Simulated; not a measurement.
A nucleus of charge 98.5 with 96 electrons, configuration [Rn] 5f10. Calculated with a radial shooting solver on a logarithmic mesh with Libxc functionals: scalar-relativistic Kohn-Sham, r2SCAN, spin-unpolarised, spherical densities, finite nucleus; meta-GGA in the generalised Kohn-Sham scheme; Fermi nuclear charge, rms radius 5.84 fm (estimated from 0.836 A^(1/3) + 0.57 fm).

Unscreened Slater integrals over Kohn-Sham orbitals (cm^-1).

integral,value
"F0(5f,5f)",177620
"F2(5f,5f)",87421
"F4(5f,5f)",56853
"F6(5f,5f)",41667
"F0(5f,6p)",139540
"F2(5f,6p)",60903
"G2(5f,6p)",39572
"G4(5f,6p)",29191
"F0(5f,6s)",161820
"G3(5f,6s)",49879
"F0(5f,5d)",207640
"F2(5f,5d)",98726
"F4(5f,5d)",63790
"G1(5f,5d)",118080
"G3(5f,5d)",72998
"G5(5f,5d)",52125
"F0(6p,6p)",123190
"F2(6p,6p)",67443
"F0(6p,6s)",135060
"G1(6p,6s)",83065
"F0(6p,5d)",150860
"F2(6p,5d)",48975
"G1(6p,5d)",13764
"G3(6p,5d)",13224
"F0(6s,6s)",153100
"F0(6s,5d)",180750
"G2(6s,5d)",30423
"F0(5d,5d)",257640
"F2(5d,5d)",136280
"F4(5d,5d)",92996

Derived for the open shells (J is the average intra-shell exchange parameter used in DFT+U). 5f: F4/F2 = 0.650, F6/F2 = 0.477, J = (286 F2 + 195 F4 + 250 F6)/6435 = 7227 cm^-1.

Cost: the run behind this took 0.18 s of wall time on one thread (processor not recorded).
